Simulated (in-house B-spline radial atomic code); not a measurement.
Inner levels of thorium as electrons are removed. A shift is the extra binding of the orbital against the neutral atom ([Rn] 6d2 7s2). Computed with an all-electron radial atomic-structure program (B-spline basis): non-relativistic Hartree-Fock, average of the configuration, point nuclei.

This level leaves out relativity, spin-orbit splitting included, which matters for heavy ions.

```
  ion           configuration  shift of 5p (eV)  shift of 4p (eV)  shift of 4s (eV)  radius of 5p (bohr)  radius of 4p (bohr)  radius of 4s (bohr)  Σ<r²> (bohr²)  change of density at nucleus (bohr⁻³)
   Th            [Rn] 6d2 7s2                 0                 0                 0               0.8211              0.37497              0.37474         127.75                                      -
  Th+            [Rn] 6d1 7s2            7.8742            7.9312            7.9418              0.82107              0.37497              0.37474         102.08                                  9.487
 Th2+            [Rn] 5f1 6d1            6.0694            5.5873             5.565              0.82322              0.37499              0.37477         65.702                                -22.866
 Th3+                [Rn] 5f1            15.723            15.322            15.303              0.82315              0.37499              0.37476         55.712                                -19.168
 Th4+  [Xe] 4f14 5d10 6s2 6p6            32.179            32.469            32.456              0.82063              0.37495              0.37473         51.037                                  -5.17
 Th5+  [Xe] 4f14 5d10 6s2 6p5            45.796            46.428            46.435              0.82118              0.37495              0.37472         45.966                                  3.363
 Th6+  [Xe] 4f14 5d10 6s2 6p4            59.988            61.031             61.06              0.82059              0.37493              0.37469         41.334                                 12.449
 Th7+  [Xe] 4f14 5d10 6s2 6p3            74.722            76.244            76.298              0.81988              0.37492              0.37467         37.071                                 22.058
 Th8+  [Xe] 4f14 5d10 6s2 6p2            89.967            92.043            92.123              0.81905               0.3749              0.37464         33.123                                 32.197
 Th9+  [Xe] 4f14 5d10 6s2 6p1             105.7             108.4            108.51               0.8181              0.37488              0.37461         29.448                                  42.86
Th10+      [Xe] 4f14 5d10 6s2             121.9            125.31            125.45              0.81704              0.37486              0.37458         26.012                                 54.042
Th11+      [Xe] 4f14 5d10 6s1            139.35            143.55            143.57              0.81527              0.37482               0.3746         23.101                                -37.765
Th12+          [Xe] 4f14 5d10            157.23             162.3            162.18              0.81341              0.37477              0.37461         20.352                                -137.89
Th13+           [Xe] 4f14 5d9            181.59            190.75            190.65              0.80744              0.37461              0.37448         19.151                                -120.96
Th14+           [Xe] 4f14 5d8             206.4            219.87             219.8              0.80153              0.37444              0.37433         18.007                                -103.15
Th15+           [Xe] 4f14 5d7            231.65            249.65            249.61              0.79569              0.37425              0.37417         16.916                                -84.429
Th16+           [Xe] 4f14 5d6            257.31            280.08            280.06              0.78993              0.37405                0.374         15.874                                -64.837
Th17+           [Xe] 4f14 5d5            283.39            311.13            311.14              0.78424              0.37383              0.37381         14.876                                -44.375
Th18+           [Xe] 4f14 5d4            309.88            342.79            342.83              0.77862              0.37359              0.37361         13.919                                -23.056
Th19+           [Xe] 4f14 5d3            336.76            375.06            375.13              0.77309              0.37334               0.3734             13                                 -0.881
```

Timing: 20 timed runs behind this needed 0.06 to 0.23 s of wall time each (median 0.11 s), on one thread (processor not recorded).
